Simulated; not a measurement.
Al$_{2}$Br$_{2}$Cl$_{4}$, singlet, geometry from GFN2-xTB (such geometries of metal compounds can be far from the true shape); the program with B3LYP/STO-3G.

Here is a job for the program.
Input:
```yaml
crystal:
  periodic: [false, false, false]
  atoms:
    - {symbol: Al, position_ang: [1.71715213, 0.00333849, -0.11548338]}
    - {symbol: Al, position_ang: [-1.68837501, -0.00361759, 0.12500865]}
    - {symbol: Br, position_ang: [-0.02291585, 1.78139618, -0.45752693]}
    - {symbol: Cl, position_ang: [2.08897660, 0.00004350, 1.87081272]}
    - {symbol: Cl, position_ang: [2.81622403, 0.01114722, -1.80459514]}
    - {symbol: Br, position_ang: [-0.01360795, -1.78373263, -0.45021681]}
    - {symbol: Cl, position_ang: [-1.77749826, 0.00983099, 2.14378603]}
    - {symbol: Cl, position_ang: [-3.01360150, -0.01850979, -1.39326023]}
basis:
  gaussian:
    orbitals: STO-3G
hamiltonian:
  xc: b3lyp
accuracy: high
```

It wrote (shortened):

```
Functional definition: B3LYP
1672 factors; integrals over basis functions are off by at most 8.6e-9 eV
mean field evaluation 1: about -201145.7126 eV, gradient 4.3e1 eV
mean field evaluation 2: about -201146.0094 eV, gradient 4.6e1 eV
mean field evaluation 4: about -201153.5487 eV, gradient 2.1e-1 eV
mean field evaluation 8: about -201153.5176 eV, gradient 7.7e-4 eV
mean field evaluation 16: about -201153.5176 eV, gradient 2.6e-8 eV
mean field -201153.51760265 eV, -7392.2554251461 hartree, gradient 2.6e-8 eV, S^2 0.000000; 0 other end points of the search recorded, 0 dependent functions left out
reference -201153.51764627 eV, -7392.2554267490 hartree; 82, 82 occupied and 8, 8 virtual orbitals, 1672 factors
Total energy: -201153.51764627 eV, -7392.2554267490 hartree
```
